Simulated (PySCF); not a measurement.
## Th⁷⁸⁺ (thorium, charge +78): Hartree-Fock from Schrödinger to Dirac-Coulomb-Breit

Occupied: 1s1/2, 2s1/2, 2p1/2, 2p3/2, 3s1/2. Hartree-Fock calculated with PySCF 2.14 in an uncontracted even-tempered set (16 s from 14 bohr⁻², ratio 2.7; 14 p from 17 bohr⁻², ratio 2.7), Gaussian nucleus throughout. NR is non-relativistic, sf-X2C the spin-free one-electron X2C Hamiltonian, X2C adds the bare one-electron spin-orbit term, X2C-SNSO screens it by Boettger's factors, DC is four-component Dirac-Coulomb, and the Gaunt and Breit terms are added at first order (total energies over the DC spinors, levels after relaxing the spinors in that mean field). QED terms are absent. Levels marked empty are virtual spinors of this ion; the basis has s and p functions only, so 3d, which can lie below the n = 4 levels, is absent.

```json
{"Hamiltonian": "NR", "E (hartree)": "-16167.8055", "E − E(DC) (hartree)": "1931.1020", "CPU seconds": "0.73"}
{"Hamiltonian": "sf-X2C", "E (hartree)": "-18030.5474", "E − E(DC) (hartree)": "68.3602", "CPU seconds": "0.25"}
{"Hamiltonian": "X2C", "E (hartree)": "-18089.5940", "E − E(DC) (hartree)": "9.3135", "CPU seconds": "0.25"}
{"Hamiltonian": "X2C-SNSO", "E (hartree)": "-18086.6579", "E − E(DC) (hartree)": "12.2497", "CPU seconds": "0.25"}
{"Hamiltonian": "DC", "E (hartree)": "-18098.9075", "E − E(DC) (hartree)": "0.0000", "CPU seconds": "11"}
{"Hamiltonian": "DC+Gaunt", "E (hartree)": "-18070.3560", "E − E(DC) (hartree)": "28.5515", "CPU seconds": "19"}
{"Hamiltonian": "DC+Breit", "E (hartree)": "-18072.7953", "E − E(DC) (hartree)": "26.1123", "CPU seconds": "51"}
```

```
   level (eV)         NR     sf-X2C        X2C   X2C-SNSO         DC   DC+Gaunt   DC+Breit
        1s1/2  -103987.5  -118015.7  -117962.5  -117965.1  -118145.3  -117682.3  -117712.4
        2s1/2   -23767.8   -27887.2   -27873.9   -27874.6   -27904.0   -27849.3   -27853.8
        2p1/2   -23278.3   -24588.9   -27265.7   -27188.1   -27214.3   -27120.7   -27129.0
        2p3/2   -23278.3   -24588.9   -23638.4   -23657.9   -23676.1   -23618.6   -23627.1
        3s1/2   -10040.0   -11347.5   -11345.1   -11345.2   -11352.4   -11337.6   -11339.4
3p1/2 (empty)    -9750.6   -10282.1   -11000.5   -10980.0   -10987.0   -10962.9   -10965.9
3p3/2 (empty)    -9750.6   -10282.1   -10020.6   -10026.0   -10030.0   -10015.0   -10018.0
4s1/2 (empty)    -5448.3    -5972.7    -5971.8    -5971.8    -5974.4    -5969.0    -5969.8
```

```csv
interval (eV),X2C,X2C-SNSO,DC,DC+Gaunt,DC+Breit
2p3/2 − 2p1/2,3627,3530,3538,3502,3502
3p3/2 − 3p1/2,979.9,954.1,957.0,947.9,947.9
```

Weight of the small component: 1s1/2 0.121, 2s1/2 0.0291, 2p1/2 0.0290, 2p3/2 0.0250, 3s1/2 0.0114, 3p1/2 0.0113, 3p3/2 0.0102, 4s1/2 0.00553.

Koopmans' value for the highest occupied level at DC+Breit: 11339.4 eV, against an ionisation energy of 11340 ± 120 eV (theoretical estimate listed by NIST; NIST Atomic Spectra Database, ionization energies); the former lacks relaxation, correlation, QED and recoil.

The whole ladder took 84 s of wall time on 1 thread of Neoverse-V1 (shared host), launched as `OMP_NUM_THREADS=1 python relrun2.py TASK.json OUT` (a driver that calls PySCF for each Hamiltonian).
